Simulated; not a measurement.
A made-up structure of C2H2ClSi (charge -1), closed shell:

Cl1  (-1.485, 2.029, 2.098)
Si2  (0.049, 0.234, -0.600)
C3  (-0.646, 0.939, 0.984)
C4  (0.126, -0.180, 1.104)
H5  (1.170, 0.698, -1.460)
H6  (0.418, -0.792, 1.958)
(Å)

It is relaxed with PBE-D4/def2-SVPD and then PBE0-D4/def2-TZVPD. Atoms count as bonded within 1.22 times the sum of their covalent radii (H–H: 0.88 Å). The end point is not checked to be a true minimum.

Task: Does its bonding change? (Judge from chemistry; the calculation decides.)

Result: By the calculation: No: no bond forms or breaks.

Where it ends: The first stage lowers the energy by 1.37 eV in 8 steps. It ends as C₂H₂ClSi ([Cl][C]1[CH][SiH]1), total charge -1:
```
6
angstrom
Cl -1.3287 2.0576 1.9662
Si -0.1702 0.0848 -0.7872
C -0.5896 0.8566 0.8960
C 0.1080 -0.2166 1.1320
H 1.1289 0.8980 -1.1206
H 0.4837 -0.7533 1.9979
```

Labels in which every atom is bracketed show which atoms are joined, not bond orders.

For scale, one of the runs: PBE0-D4/def2-TZVPD relaxation, 181 basis functions, launched by `dft run in.yaml --threads 2 --pin off --events-out ev --progress --plain --max-ram 4352MiB`. Hardware: 2 CPU threads of an Intel Xeon Platinum 8175M, shared host. Wall time about 68 s.
